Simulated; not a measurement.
Input:

```yaml
crystal:
  periodic: [false, false, false]
  atoms:
    - { symbol: C, position_ang: [-0.278108, 0.164, -1.420242] }
    - { symbol: Si, position_ang: [0.052021, -0.620163, 0.235299] }
    - { symbol: C, position_ang: [0.037608, 0.38216, 1.806045] }
    - { symbol: S, position_ang: [1.676689, 0.32846, 1.553353] }
    - { symbol: H, position_ang: [-0.574067, -0.633425, -2.130908] }
    - { symbol: H, position_ang: [-1.091837, 0.911433, -1.335604] }
    - { symbol: H, position_ang: [0.633336, 0.666366, -1.802614] }
    - { symbol: H, position_ang: [0.039115, -2.095501, 0.467236] }
    - { symbol: H, position_ang: [-0.494755, 0.896683, 2.627425] }
total_charge: 1
basis:
  gaussian: { orbitals: cc-pVDZ }
hamiltonian:
  xc: pbe
phonons: {}
```

Launched with:

```bash
$ dft run input.yaml --threads 1 --pin off --max-ram 2048MiB --backend cpu --events-out ev --progress --plain --runs-dir out
```

Hardware: 1 thread of Intel(R) Xeon(R) Processor @ 2.70GHz, with other jobs on the host.

Question: Roughly how long does this run take, and how much memory?

Answer: 100 s, with a peak of 0.14 GiB, for 0 ionic steps.
